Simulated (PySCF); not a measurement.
C5H5FO3.
Cartesian coordinates in Å at the BHandHLYP/def2-SV(P) level; atoms count from 1:
```
atom  x, y, z in Å
O1     2.154    0.403    0.884
C2     1.704   -0.088   -0.103
O3     2.413   -0.376   -1.178
C4     0.228   -0.428   -0.287
F5     0.148   -1.651   -0.870
C6    -0.616   -0.388    0.988
C7    -1.798    0.417    0.531
C8    -1.530    0.892   -0.674
O9    -0.311    0.510   -1.159
H10    3.328   -0.107   -1.021
H11   -0.068    0.093    1.803
H12   -0.858   -1.411    1.291
H13   -2.699    0.598    1.103
H14   -2.096    1.535   -1.333
```

Theory: PySCF 2.14.0, BHandHLYP/def2-SV(P) geometry optimisation, gas phase.

Masses are those of the commonest isotopes; rigid-rotor values at the optimised geometry. The values belong to one conformer with, in the numbering `[O:1]=[C:2]([OH:3])[C@@:4]1([F:5])[CH2:6][CH:7]=[CH:8][O:9]1`, O1–C2–O3–H -1°, O1–C2–C4–F5 -137°, C2–C4–C6–C7 132°, C4–C6–C7–C8 -8°, C7–C8–O9–C4 8°, C2–C4–O9–C8 -137°.

(1) Give the principal moments of inertia and the rotational constants in MHz.

(2) Classify the top.

(3) Is it planar, by Δ = Ic − Ia − Ib?

(4) Give the other two planar moments, Paa and Pbb, and the rms extents of the mass along the axes.

(5) Where do the levels up to J = 2 lie, in MHz?

(6) Which lines would a microwave search look for?

Answers

(1) Ia = 166.12, Ib = 358.28, Ic = 390.27 u·Å²; 505379 MHz·u·Å²/I gives A = 3042, B = 1411, C = 1295 MHz.

(2) An asymmetric top; Ray's κ = -0.868.

(3) Not planar: Δ = Ic − Ia − Ib = -134.13 u·Å². For a rigid frame Δ = −2 Σ m c², so Σ m c² = 67.06 u·Å² lies off the ab plane: 8.16 from hydrogen and 58.90 from heavier atoms. The atom farthest from that plane is 1.96 Å away.

(4) Paa = Σ m a² = (Ib + Ic − Ia)/2 = 291.22 and Pbb = Σ m b² = (Ia + Ic − Ib)/2 = 99.06 u·Å². With the mass M = 132.02 u, the rms extents √(P/M) along a, b and c are 1.49, 0.87, 0.71 Å.

(5) Above 0(0,0):
J = 1: 1(0,1) 2705, 1(1,1) 4337, 1(1,0) 4453
J = 2: 2(0,2) 8111, 2(1,2) 9633, 2(1,1) 9979, 2(2,1) 14874, 2(2,0) 14880

(6) The dipole components are |μa| = 0.73 D, |μb| = 0.62 D, |μc| = 0.28 D. Intensities carry the squares of the components, which stand as 1.00 : 0.72 : 0.15 (a : b : c). Some of the stronger lines:

```tsv
type	branch	J(Ka,Kc)	MHz	lower level (cm⁻¹)
b	Q	2(1,1) ← 2(0,2)	1869	0.271
a	R	1(0,1) ← 0(0,0)	2705	0.000
b	Q	2(2,0) ← 2(1,1)	4901	0.333
b	Q	2(2,1) ← 2(1,2)	5242	0.321
a	R	2(0,2) ← 1(0,1)	5405	0.090
b	R	2(1,2) ← 1(0,1)	6927	0.090
c	R	2(1,1) ← 1(0,1)	7274	0.090
b	R	2(2,1) ← 1(1,0)	10422	0.149
c	R	2(2,0) ← 1(1,0)	10427	0.149
c	R	2(2,1) ← 1(1,1)	10537	0.145
b	R	2(2,0) ← 1(1,1)	10543	0.145
```

Whether it is a minimum is left open (no frequencies). Zero-point vibration and centrifugal distortion are left out.

Timing: the BHandHLYP/def2-SV(P) geometry optimisation behind this (14 atoms in its input) took 63 s (wall time) on one thread of AMD EPYC 7R43, with a peak memory of 0.61 GiB. The host was shared with other jobs.
